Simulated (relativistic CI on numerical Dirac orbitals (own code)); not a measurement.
**Inner-shell lines of Pd²¹⁺**

These numbers are calculated, not measured: Dirac-Coulomb-Breit CI, separate exchange-only KLI orbitals for each configuration, QED by a radiative potential, unscaled Slater integrals (own radial code, finite nucleus).

Configuration list (outside the closed core 2s2 2p6 3s2 3p6): 1s²3d⁷, 1s3d⁷4p. Levels of other configurations are missing.

The table holds the strongest lines. The upper levels have an inner-shell vacancy. Auger decay, open to those above the ionisation limit, is not computed, and radiative decays to configurations outside the model are missing too. Absolute energies can be off by a few tenths of a per cent, so close lines can change order. LS names give the leading component, which can be well under half, for lower levels too. Brackets number the levels in order of energy.

| E (eV) | Upper | Lower | A (s⁻¹) | gA (s⁻¹) |
| --- | --- | --- | --- | --- |
| 24522.6 | 1s3d⁷4p ⁴G°11/2 [21] | 1s²3d⁷ ⁴F9/2 [1] | 4.92e+13 | 5.91e+14 |
| 24522.7 | 1s3d⁷4p ⁴D°7/2 [22] | 1s²3d⁷ ⁴F9/2 [1] | 6.67e+13 | 5.34e+14 |
| 24523.2 | 1s3d⁷4p ²I°13/2 [61] | 1s²3d⁷ ²H11/2 [9] | 6.78e+13 | 9.50e+14 |
| 24523.4 | 1s3d⁷4p ⁶G°9/2 [26] | 1s²3d⁷ ⁴F7/2 [2] | 5.12e+13 | 5.12e+14 |
| 24523.4 | 1s3d⁷4p ²H°9/2 [64] | 1s²3d⁷ ²G7/2 [10] | 5.92e+13 | 5.92e+14 |
| 24523.4 | 1s3d⁷4p ⁴G°11/2 [50] | 1s²3d⁷ ²G9/2 [6] | 5.78e+13 | 6.94e+14 |
| 24523.6 | 1s3d⁷4p ²I°11/2 [102] | 1s²3d⁷ ²H9/2 [13] | 5.04e+13 | 6.05e+14 |
| 24532.9 | 1s3d⁷4p ⁴F°9/2 [44] | 1s²3d⁷ ⁴F9/2 [1] | 7.67e+13 | 7.67e+14 |
| 24533.0 | 1s3d⁷4p ⁴G°11/2 [46] | 1s²3d⁷ ⁴F9/2 [1] | 1.59e+14 | 1.90e+15 |
| 24533.1 | 1s3d⁷4p ²I°13/2 [137] | 1s²3d⁷ ²H11/2 [9] | 7.71e+13 | 1.08e+15 |
| 24533.7 | 1s3d⁷4p ⁴G°9/2 [69] | 1s²3d⁷ ⁴F7/2 [2] | 5.84e+13 | 5.84e+14 |
| 24533.9 | 1s3d⁷4p ²H°11/2 [116] | 1s²3d⁷ ²G9/2 [6] | 1.40e+14 | 1.68e+15 |
| 24534.1 | 1s3d⁷4p ⁴H°13/2 [143] | 1s²3d⁷ ²H11/2 [9] | 7.90e+13 | 1.11e+15 |
| 24534.2 | 1s3d⁷4p ²H°9/2 [146] | 1s²3d⁷ ²G7/2 [10] | 7.59e+13 | 7.59e+14 |
| 24534.3 | 1s3d⁷4p ²I°11/2 [179] | 1s²3d⁷ ²H9/2 [13] | 1.00e+14 | 1.20e+15 |
| 24534.4 | 1s3d⁷4p ⁴G°7/2 [86] | 1s²3d⁷ ⁴F5/2 [3] | 1.40e+14 | 1.12e+15 |
| 24534.5 | 1s3d⁷4p ⁴D°7/2 [123] | 1s²3d⁷ ⁴P5/2 [7] | 7.92e+13 | 6.34e+14 |
| 24534.7 | 1s3d⁷4p ²F°7/2 [226] | 1s²3d⁷ ²D5/2 [19] | 1.20e+14 | 9.56e+14 |
| 24534.8 | 1s3d⁷4p ²G°9/2 [125] | 1s²3d⁷ ²G9/2 [6] | 1.19e+14 | 1.19e+15 |
| 24534.8 | 1s3d⁷4p ²F°7/2 [167] | 1s²3d⁷ ²D5/2 [12] | 1.34e+14 | 1.07e+15 |
| 24534.9 | 1s3d⁷4p ²F°5/2 [193] | 1s²3d⁷ ²F5/2 [15] | 9.55e+13 | 5.73e+14 |
| 24535.1 | 1s3d⁷4p ⁴G°5/2 [117] | 1s²3d⁷ ⁴P3/2 [5] | 1.16e+14 | 6.97e+14 |
| 24535.2 | 1s3d⁷4p ²G°9/2 [155] | 1s²3d⁷ ²G7/2 [10] | 5.29e+13 | 5.29e+14 |
| 24535.2 | 1s3d⁷4p ²G°9/2 [207] | 1s²3d⁷ ²F7/2 [17] | 1.49e+14 | 1.49e+15 |
| 24535.3 | 1s3d⁷4p ²H°11/2 [183] | 1s²3d⁷ ²H9/2 [13] | 5.11e+13 | 6.13e+14 |
| 24535.3 | 1s3d⁷4p ⁴P°3/2 [141] | 1s²3d⁷ ⁴P1/2 [8] | 1.25e+14 | 4.99e+14 |
| 24535.4 | 1s3d⁷4p ²G°7/2 [196] | 1s²3d⁷ ²F5/2 [15] | 1.39e+14 | 1.11e+15 |
| 24535.8 | 1s3d⁷4p ⁴D°7/2 [55] | 1s²3d⁷ ⁴F9/2 [1] | 8.46e+13 | 6.77e+14 |
| 24535.9 | 1s3d⁷4p ²F°7/2 [210] | 1s²3d⁷ ²F7/2 [17] | 9.56e+13 | 7.65e+14 |
| 24535.9 | 1s3d⁷4p ²H°11/2 [159] | 1s²3d⁷ ²H11/2 [9] | 1.74e+14 | 2.09e+15 |
| 24536.0 | 1s3d⁷4p ²F°5/2 [224] | 1s²3d⁷ ²D3/2 [18] | 1.52e+14 | 9.12e+14 |
| 24536.2 | 1s3d⁷4p ²G°7/2 [162] | 1s²3d⁷ ²G7/2 [10] | 9.15e+13 | 7.32e+14 |
| 24536.6 | 1s3d⁷4p ²D°3/2 [225] | 1s²3d⁷ ²D3/2 [18] | 1.33e+14 | 5.33e+14 |
| 24536.8 | 1s3d⁷4p ²H°9/2 [192] | 1s²3d⁷ ²H9/2 [13] | 1.36e+14 | 1.36e+15 |
| 24538.1 | 1s3d⁷4p ²D°5/2 [232] | 1s²3d⁷ ²D5/2 [19] | 1.62e+14 | 9.72e+14 |

Timing: the run behind this took 0.31 s of wall time on one thread (processor not recorded).
